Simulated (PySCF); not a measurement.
The PySCF input for the cyclobutyl radical, with one C–H bond (atoms 2 and 7) stretched to 1.6 times its relaxed length:
```python
from pyscf import gto, scf, dft

mol = gto.Mole()
mol.atom = '''
    C     0.007887    1.067741    0.046646
    C    -0.007638   -1.033995   -0.045172
    C    -1.084676    0.068067    0.007510
    C     1.085566    0.052462   -0.002244
    H     0.015788    2.137369    0.093374
    H    -0.015994   -1.625766   -0.957510
    H    -0.009172   -2.104607    1.326435
    H    -1.733077    0.040505    0.890341
    H    -1.740431    0.117415   -0.868918
    H     1.741413    0.015522    0.874726
    H     1.734059    0.092432   -0.884534
'''
mol.basis = '6-31g*'
mol.charge = 0
mol.spin = 1
mol.verbose = 4
mol.build()

mf = dft.UKS(mol)
mf.xc = 'm062x'
mf.kernel()
mf.analyze()
```

Give the dipole moment at the level M062X/6-31G* (PySCF).

0.85 D

Estimate the HOMO energy that M062X/6-31G* returns for this input.

-6.39 eV

Estimate the number of basis functions that M062X/6-31G* returns for this input.

70

These values belong to the state on which the SCF converged, which isn't shown to be the lowest.

Roughly what does it cost on one core?

roughly 14 core-seconds.
